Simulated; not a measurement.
Reactions of BF2HS (`FB(F)S`).

Gas-phase electronic energies from the program, PBE0-D4/def2-TZVP geometries. CCSD(T)/CBS is the MP2 limit (def2-TZVPP, def2-QZVPP) plus CCSD(T) − MP2 in def2-TZVPP, frozen cores. This one scheme is used for every species. Double bonds are as drawn, so ΔE can hold a change between cis and trans. DFT in def2-TZVPP. B3LYP here is the variant with VWN-RPA as its local correlation; programs differ in this. For Sc, Se outer-core shells are correlated without core-valence functions, which leaves a few kJ/mol of doubt a bond. Scalar relativity is left out up to krypton. Each species was taken in one conformer, which may not be the lowest. Close contacts that the SMILES don't draw, and that count in the energies: Cl···B 2.30 Å in `CBC(C)Cl`.

```
                                                                   reaction  ωB97M-V (eV)  PBE-D4 (eV)  B3LYP-D4 (eV)  B2PLYP (eV)  CCSD(T)/CBS(def2) (eV)
                              `FB(F)S` + `CBC(C)Cl` → `CC(Cl)B(F)F` + `CBS`         -0.26        -0.23          -0.28        -0.29                   -0.28
                `FB(F)S` + `O/C=C(/Cl)[SeH]` → `FB(F)[SeH]` + `O/C=C(/S)Cl`         -0.16        -0.20          -0.15        -0.15                   -0.16
                    `FB(F)S` + `OCB(F)O[SiH3]` → `OCB(F)S` + `FB(F)O[SiH3]`          0.12         0.09           0.11         0.09                    0.09
                                            `FB(F)S` + H₂S → `FB(S)S` + H–F          0.86         0.72           0.85         0.88                    0.78
                          `FB(F)S` + `C[SiH](N)N` → `NB(F)F` + `C[SiH](N)S`         -0.61        -0.61          -0.62        -0.60                   -0.61
                                        `FB(F)S` + `C#C` → `C#CB(F)F` + H₂S          0.21         0.21           0.17         0.18                    0.20
                           `FB(F)S` + `N[SiH](O)F` → `FBS` + `N[Si](O)(F)F`         -0.18        -0.12          -0.18        -0.19                   -0.24
                                `FB(F)S` + `CC(=O)O` → `CC(=O)OB(F)F` + H₂S         -0.28        -0.14          -0.30        -0.28                   -0.29
                      `FB(F)S` + `B[SiH2][SiH3]` → `FBF` + `[SiH3][SiH2]BS`         -0.53        -0.58          -0.55        -0.55                   -0.57
`FB(F)S` + `[OH][Sc]([OH])[O][SiH3]` → `FB(S)O[SiH3]` + `[OH][Sc]([OH])[F]`         -0.23        -0.26          -0.24        -0.19                   -0.14
```

Largest T1 diagnostic: 0.016, for `[OH][Sc]([OH])[F]`.

Wall-clock times of runs on species here (2 to 13 atoms): PBE-D4/def2-TZVPP single point (29 runs), 0.2 to 4.8 s each on 2 to 4 threads; B3LYP-D4/def2-TZVPP single point (29 runs), 0.25 to 9.5 s each on 2 to 4 threads; wB97M-V/def2-TZVPP single point (29 runs), 0.55 to 22 s each on 2 to 4 threads; CCSD(T)/def2-QZVPP single point (7 runs), 0.75 s to 3.1 min each on 2 threads, plus one NVIDIA H100 GPU for 2 of the runs; PBE0-D4/def2-TZVP relaxation (29 runs), 0.6 s to 3.3 min each on 2 to 4 threads; PBE0-D4/def2-TZVP vibrational analysis (25 runs), 1.2 s to 3.1 min each on 2 to 4 threads. They ran on various AMD EPYC, Arm Neoverse and Intel Xeon processors (where recorded). Some hosts and some GPUs were shared, so the times are rough. The program was a development build.
